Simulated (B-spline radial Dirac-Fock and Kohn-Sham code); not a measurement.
# Ionisation of each subshell: Th⁵⁴⁺

System: the Th⁵⁴⁺ ion, configuration [Ar] 3d10 4s2 4p6; nuclear rms radius 5.7848 fm (A = 232).

Calculated with a radial atomic solver, using Dirac-Fock (average of configuration) total-energy differences with a finite nucleus, the Breit interaction including its frequency dependence, and self-energy and vacuum-polarisation corrections. Correlation and solid-state effects are left out. Energies are counted from the vacuum level.

All terms are in eV, carry their sign (relaxation lowers the binding energy) and add up to the binding energy; ⟨r⟩ is the mean radius of the orbital in the initial state.

| subshell | −ε (Koopmans) | relaxation | Breit | self-energy | vacuum polarisation | binding energy | ⟨r⟩ (bohr) |
| --- | --- | --- | --- | --- | --- | --- | --- |
| K (1s) | 113398.2 | -64.18 | -447.95 | -312.37 | 75.53 | 112649.2 | 0.014 |
| L1 (2s) | 23589.6 | -25.05 | -56.21 | -50.39 | 11.69 | 23469.6 | 0.058 |
| L2 (2p1/2) | 22815.3 | -30.21 | -91.09 | -3.87 | 1.24 | 22691.4 | 0.047 |
| L3 (2p3/2) | 19372.1 | -25.07 | -50.04 | -4.57 | -0.36 | 19292.1 | 0.057 |
| M1 (3s) | 8079.2 | -5.69 | -12.23 | -12.20 | 2.80 | 8051.9 | 0.150 |
| M2 (3p1/2) | 7737.6 | -6.61 | -19.70 | -1.25 | 0.33 | 7710.3 | 0.141 |
| M3 (3p3/2) | 6912.1 | -5.25 | -10.47 | -1.27 | -0.11 | 6895.0 | 0.157 |
| M4 (3d3/2) | 6381.4 | -7.16 | -9.03 | 0.78 | -0.13 | 6365.9 | 0.136 |
| M5 (3d5/2) | 6212.0 | -6.58 | -6.17 | 0.34 | -0.12 | 6199.4 | 0.141 |
| N1 (4s) | 3815.9 | -0.73 | -4.02 | -4.00 | 0.92 | 3808.0 | 0.301 |
| N2 (4p1/2) | 3652.1 | -0.86 | -6.30 | -0.40 | 0.11 | 3644.7 | 0.297 |
| N3 (4p3/2) | 3379.5 | -0.68 | -3.33 | -0.42 | -0.04 | 3375.0 | 0.321 |

For the deepest level, K (1s), the Breit terms make up -0.398 % of the binding energy, QED -0.210 % and orbital relaxation -0.057 %.

Going to the tabulated ground configuration of the next ion removes an electron from N3 (4p3/2), computed at 3375.0 eV. NIST lists 3375 ± 5 eV as the ionisation energy of this species (theoretical), -0.05 eV from the computed value, within the stated uncertainty.
